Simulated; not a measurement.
A set of 12 reactions (group exchange), with CCSD(T)/CBS values in kJ/mol:

```json
{"reaction": "`BN([SiH3])[SiH2]F` + `BCOC` → `BBCOC` + `F[SiH2]N[SiH3]`", "ΔE": "127.5"}
{"reaction": "`FB[SiH2]Cl` + `CCSC` → `CCS[SiH2]Cl` + `CBF`", "ΔE": "-156.0"}
{"reaction": "`Cl[Si](Cl)(Cl)[TeH]` + `O[SiH2][SiH3]` → `O[SiH]([SiH3])[TeH]` + `Cl[SiH](Cl)Cl`", "ΔE": "-20.9"}
{"reaction": "`OCBBr` + `CCC(C)F` → `OCBF` + `CCC(C)Br`", "ΔE": "-75.4"}
{"reaction": "`OCBBr` + `FC(Cl)(Br)Br` → `OCBCl` + `FC(Br)(Br)Br`", "ΔE": "-7.5"}
{"reaction": "`C[O][Ga]([Cl])[Cl]` + `CC#N` → `[Cl][GaH][Cl]` + `COCC#N`", "ΔE": "139.1"}
{"reaction": "`[CH3][Al]([Cl])[Cl]` + `F/C=[C](/F)[GaH2]` → `[CH3][Al]([Cl])[GaH2]` + `F/C=C(\\F)Cl`", "ΔE": "217.9"}
{"reaction": "`[Cl][AlH][Cl]` + `[CH3][Al]([CH3])[Cl]` → `[CH3][Al]([CH3])[AlH][Cl]` + Cl₂", "ΔE": "511.9"}
{"reaction": "`C[NH][GeH2][NH]C` + `C/N=C/O` → `C[NH][GeH2][OH]` + `C/N=C/NC`", "ΔE": "-46.7"}
{"reaction": "`N[SiH3]` + `[CH3][GeH2][SH]` → `N[SiH2][GeH2][SH]` + CH₄", "ΔE": "-28.5"}
{"reaction": "`B[SiH](F)CC=N` + BH₃ → `B[SiH](B)F` + `CC=N`", "ΔE": "17.7"}
{"reaction": "`N[SiH3]` + `NBC(N)S` → `NBC(N)[SiH3]` + `NS`", "ΔE": "107.2"}
```

Calculated with an electronic-structure code (gas phase, PBE0-D4/def2-TZVP geometries, no zero-point term in ΔE). CCSD(T)/CBS is the MP2 limit (def2-TZVPP, def2-QZVPP) plus CCSD(T) − MP2 in def2-TZVPP, frozen cores. This one scheme is used for every species. Double bonds are as drawn, so ΔE can hold a change between cis and trans. Functionals use def2-TZVPP. Elements past krypton have def2 core potentials. For Br, Ga, Ge, Te outer-core shells are correlated without core-valence functions, which leaves a few kJ/mol of doubt a bond. Scalar relativity is left out up to krypton. Each species was taken in one conformer, which may not be the lowest.

Give the mean, mean absolute and largest difference (level minus CCSD(T)/CBS, kJ/mol) for: PBE-D4, r2SCAN-D4, PBE0-D4, ωB97M-V, PBE, r2SCAN, PBE0, HF/def2-TZVPP, SCS-MP2/def2-TZVPP, CCSD/def2-TZVPP, CCSD(T)/def2-TZVPP, HF/CBS(def2), MP2/CBS(def2), CCSD/CBS(def2). (Best estimate.)

Computed: 
```csv
level,mean,mean absolute,largest
PBE-D4,-9.5,12.2,-36.4
r2SCAN-D4,-2.3,5.1,-10.2
PBE0-D4,-5.7,7.5,-19.2
ωB97M-V,-0.5,3.1,-9.0
PBE,-9.8,13.3,-36.8
r2SCAN,-2.3,5.3,-11.0
PBE0,-6.0,8.5,-19.8
HF/def2-TZVPP,5.3,7.2,30.6
SCS-MP2/def2-TZVPP,3.4,5.2,13.7
CCSD/def2-TZVPP,1.0,1.7,4.8
CCSD(T)/def2-TZVPP,0.4,1.4,3.3
HF/CBS(def2),4.9,7.0,27.9
MP2/CBS(def2),4.1,8.0,26.7
CCSD/CBS(def2),0.6,1.1,4.2
```

The largest T1 diagnostic in the set is 0.013, for `B[SiH](B)F` (customary mark 0.02).

CCSD(T)/CBS is a level of theory with its own doubt, and the functionals carry their triple-zeta basis error, so these figures describe this set and don't rank the functionals.

Wall times of runs on species here (2 to 15 atoms): PBE-D4/def2-TZVPP single point (46 runs), 0.3 to 16 s each on 2 to 4 threads, plus one NVIDIA H100 GPU for 2 of the runs; B97M-V/def2-TZVPP single point (37 runs), 1 to 49 s each on 2 to 4 threads, plus one NVIDIA H100 GPU for one of the runs; MP2/def2-QZVPP single point (32 runs), 5.5 s to 1.7 min each on 2 to 4 threads, plus one NVIDIA H100 GPU for 2 of the runs; PBE0-D4/def2-TZVP vibrational analysis (37 runs), 1.7 s to 7 min each on 2 to 4 threads, plus one NVIDIA H100 GPU for 3 of the runs. They ran on various AMD EPYC, Arm Neoverse and Intel Xeon processors (where recorded). Some hosts and some GPUs were shared, so the times are rough. The program was a development build.
